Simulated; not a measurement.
The numbers below are computed, except where a source is named.
All-electron atom: Tm4+ in [Kr] 4d10 4f11 5s1.75 5p6 6s0.25 (fractional occupations, a model configuration). Code: a radial shooting solver on a logarithmic mesh with Libxc functionals. Model: scalar-relativistic Kohn-Sham, PBE, spin-unpolarised, spherical densities, finite nucleus; Fermi nuclear charge, rms radius 5.2256 fm.

X-ray form factor f0, the Fourier transform of the density (f0(0) = 65):

sin(theta)/lambda (1/angstrom),f0 (electrons)
0.05,64.431
0.1,62.816
0.15,60.386
0.2,57.428
0.25,54.209
0.3,50.942
0.4,44.791
0.5,39.511
0.6,35.085
0.8,28.128
1,23.073
1.25,18.890
1.5,16.289
2,12.800

Timing: the run behind this took 0.16 s on one thread (processor not recorded).
